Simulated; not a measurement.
Calculated with an electronic-structure code (gas phase, PBE0-D4/def2-TZVP geometries, no zero-point term in ΔE). CCSD(T)/CBS is the MP2 limit (def2-TZVPP, def2-QZVPP) plus CCSD(T) − MP2 in def2-TZVPP, frozen cores. DFT in def2-TZVPP. B3LYP here is the variant with VWN-RPA as its local correlation; programs differ in this. Each species was taken in one conformer, which may not be the lowest.

Consider the substitution at a C–Si bond: `C[Si](N)(N)N` + `CSC(O)=S` → `COC(=S)SC` + `N[SiH](N)N`.

| level | ΔE (eV) |
| --- | --- |
| PBE-D4 | 0.91 |
| r2SCAN-D4 | 0.94 |
| ωB97X-V | 0.89 |
| B2PLYP | 0.88 |
| B3LYP | 0.87 |
| MP2/def2-TZVPP | 0.94 |
| HF/def2-QZVPP | 0.84 |
| HF/CBS(def2) | 0.84 |

(1) What does CCSD(T)/CBS give? (Estimate.)

Largest T1 diagnostic among the species: 0.016.

Results:

(1) Computed: +0.93 eV. The listed levels differ from it by -0.02, 0.01, -0.04, -0.05, -0.06, 0.01, -0.09, -0.09 eV.

In def2-TZVPP, CCSD(T) changes the Hartree–Fock value by +0.06 eV (the triples alone add −0.01 eV) and MP2 changes it by +0.09 eV.

CCSD(T)/CBS has its own doubt, a few kJ/mol and more with outer-core shells, so smaller differences from it don't rank the levels.

Wall times of runs on species here: PBE0-D4/def2-TZVP vibrational analysis (2 runs), 89 s to 2.9 min each. They ran on 4 threads of Arm Neoverse V1 or Intel Xeon at 2.8 GHz. Shared hosts; development build.
